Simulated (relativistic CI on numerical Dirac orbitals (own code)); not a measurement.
Line list: Electric-dipole lines, Cm53+

Computed by Dirac-Coulomb-Breit CI, orbitals from a KLI potential per configuration, QED by a radiative potential, unscaled Slater integrals (own radial code, finite nucleus).

Configuration list (outside the closed core [Ar] 3d10): 4s2.4p6.4d7, 4s2.4p6.4d6.4f, 4s2.4p5.4d8, 4s2.4p5.4d7.4f, 4s.4p6.4d8, 4s.4p6.4d7.4f, 4s2.4p6.4d6.5s, 4s2.4p6.4d5.4f.5s, 4s2.4p6.4d6.5p, 4s2.4p5.4d7.5s, 4s2.4p6.4d6.5f, 4p6.4d8.4f, 4s2.4p6.4d5.5s.5p, 4s2.4p6.4d6.6s, 4s.4p6.4d7.5s, 4p6.4d9, 4p5.4d10, 4p5.4d9.4f, 4s2.4p6.4d5.5s2, 4s2.4p6.4d4.4f.5s2, 4s2.4p5.4d5.4f.5s2, 4s.4p6.4d5.4f.5s2, 4p6.4d8.5s, 4p5.4d9.5s, 4p5.4d8.4f.5s, 4p6.4d7.5s2, 4p6.4d6.4f.5s2, 4p5.4d8.5s2, 4p5.4d7.4f.5s2. Double excitations out of closed p, d and f shells are left out; levels of such configurations are missing from the list, as are those of other unlisted configurations, and high levels can miss mixing partners.

```csv
λ vac (nm),Lower,Upper,A (s⁻¹),log gf,S velocity/length
2.9226,4s2.4p6.4d7 4F_9/2 [1],4s2.4p6.4d6.4f 4D°_7/2 [184],7.59e+12,0.89,0.75
2.9278,4s2.4p6.4d7 2D_5/2 [3],4s2.4p6.4d6.4f 2P°_3/2 [199],7.68e+12,0.60,0.78
2.9303,4s2.4p6.4d7 4F_7/2 [4],4s2.4p6.4d6.4f 4F°_7/2 [318],3.49e+12,0.56,0.80
2.9377,4s2.4p6.4d7 4F_9/2 [1],4s2.4p6.4d6.4f 2G°_9/2 [177],6.38e+12,0.92,0.78
2.9417,4s2.4p6.4d7 2D_5/2 [3],4s2.4p6.4d6.4f 2F°_5/2 [196],5.19e+12,0.61,0.78
2.9483,4s2.4p6.4d7 2P_3/2 [2],4s2.4p6.4d6.4f 2P°_3/2 [189],6.64e+12,0.54,0.75
2.9509,4s2.4p6.4d7 2P_3/2 [2],4s2.4p6.4d6.4f 2D°_5/2 [187],5.96e+12,0.67,0.79
2.9538,4s2.4p6.4d7 4F_9/2 [5],4s2.4p6.4d6.4f 2G°_9/2 [319],3.71e+12,0.69,0.77
2.9549,4s2.4p6.4d7 2D_5/2 [3],4s2.4p6.4d6.4f 2F°_7/2 [193],7.23e+12,0.88,0.80
2.9576,4s2.4p6.4d7 4F_9/2 [5],4s2.4p6.4d6.4f 4F°_7/2 [318],3.26e+12,0.53,0.79
2.9585,4s2.4p6.4d7 4F_9/2 [1],4s2.4p6.4d6.4f 2H°_11/2 [169],6.61e+12,1.02,0.83
2.9600,4s2.4p6.4d7 2F_5/2 [11],4s2.4p6.4d6.4f 2G°_7/2 [339],5.22e+12,0.74,0.82
2.9615,4s2.4p6.4d7 2D_3/2 [12],4s2.4p6.4d6.4f 2F°_5/2 [350],6.85e+12,0.73,0.81
2.9680,4s2.4p6.4d7 2F_7/2 [10],4s2.4p6.4d6.4f 2G°_9/2 [336],5.73e+12,0.88,0.83
2.9717,4s2.4p6.4d7 2H_11/2 [9],4s2.4p6.4d6.4f 2I°_13/2 [325],7.23e+12,1.13,0.87
2.9753,4s2.4p6.4d7 4F_7/2 [4],4s2.4p6.4d6.4f 4G°_9/2 [299],5.69e+12,0.88,0.82
2.9765,4s2.4p6.4d7 2H_11/2 [9],4s2.4p6.4d6.4f 2H°_11/2 [324],4.84e+12,0.89,0.74
2.9953,4s2.4p6.4d7 4F_9/2 [5],4s2.4p6.4d6.4f 2H°_11/2 [305],5.16e+12,0.92,0.83
2.9981,4s2.4p6.4d7 2H_9/2 [15],4s2.4p6.4d6.4f 2I°_11/2 [383],6.85e+12,1.04,0.86
2.9995,4s2.4p6.4d7 2G_7/2 [17],4s2.4p6.4d6.4f 2H°_9/2 [385],5.59e+12,0.88,0.83
```

Terms are leading LS components. Brackets give the number of a level in order of energy, since labels repeat. The list gives strong lines, with weight on those to low levels, among the lowest 400 of 10512 levels, so that lines to higher ones, which can be the strongest, are missing. Levels whose partners in the same complex of configurations lie outside the list can be far off, and so can their lines. Rates are taken at the computed energies, electric ones in the length gauge. A velocity-to-length ratio far from 1 marks an uncertain rate.

At this charge energies of transitions that change n are usually good to better than 1 %, and those within a shell (Δn = 0) to a few per cent.

LS names give the leading component of a level, which can be under half, so a name can repeat, a term be missing and a line seem to break the LS rules.

Time and hardware: the run behind this took 13 s on one thread of Intel Xeon Platinum 8488C (Sapphire Rapids). The host was shared with other jobs.
